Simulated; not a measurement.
Values are calculated unless marked as measured or tabulated.
The radon ion Rn+, 85 electrons, occupied as [Xe] 4f14 5d8 6s2 6p5 7p2 (not the ground configuration).

Code: a radial shooting solver on a logarithmic mesh with Libxc functionals. Model: scalar-relativistic Kohn-Sham, r2SCAN, spin-polarised, spherical densities, finite nucleus; open shells are filled with parallel spins first (spin-orbit coupling, left out, can overturn this in heavy ions); meta-GGA in the generalised Kohn-Sham scheme; Fermi nuclear charge, rms radius 5.6915 fm.

Energy parts (hartree):
total: -23545.2779
kinetic: 26983.0169
electron-nucleus: -58957.9929
Hartree: 8848.1638
exchange-correlation: -418.4657

Orbitals (lengths in bohr, moments of r in powers of bohr; <r^-3> diverges for s and p1/2):
orbital  occ.  eigenvalue (hartree)      <r>  <r^-3>
1s up       1             -3627.327  0.01504       -
1s down     1             -3627.325  0.01504       -
2s up       1             -662.8477  0.06324       -
2s down     1             -662.8301  0.06324       -
2p up       3             -562.3444  0.05800   35860
2p down     3             -562.3290  0.05800   35860
3s up       1             -164.0307   0.1630       -
3s down     1             -164.0266   0.1630       -
3p up       3             -135.4982   0.1659    8494
3p down     3             -135.4925   0.1659    8494
3d up       5             -108.0630   0.1506   994.7
3d down     5             -108.0508   0.1506   994.6
4s up       1             -40.37548   0.3565       -
4s down     1             -40.35999   0.3565       -
4p up       3             -30.99298   0.3812    2145
4p down     3             -30.97975   0.3812    2144
4d up       5             -20.62226   0.3984   225.6
4d down     5             -20.60611   0.3984   225.5
4f up       7              -9.33858   0.4068   47.97
4f down     7              -9.31894   0.4064   48.03
5s up       1              -8.79212   0.7670       -
5s down     1              -8.70823   0.7653       -
5p up       3              -6.02554   0.8623   452.9
5p down     3              -5.92973   0.8607   456.2
5d up       5              -2.88813    1.041   37.12
5d down     3              -2.78831    1.041   37.21
6s up       1              -1.69101    1.714       -
6s down     1              -1.62348    1.736       -
6p up       3              -1.01601    2.059   76.23
6p down     2              -0.96820    2.084   72.68
7p up       2              -0.25235    5.142   9.888

The highest occupied level is 7p up at -6.867 eV. Spin moment in Bohr magnetons: 5. Summed over all electrons, <r^2> = 111.5 bohr^2, which gives a Langevin (diamagnetic) susceptibility term of -88.3 x 10^-6 cm^3/mol.

Time and hardware: the run behind this took 0.29 s of wall time on one thread (processor not recorded).
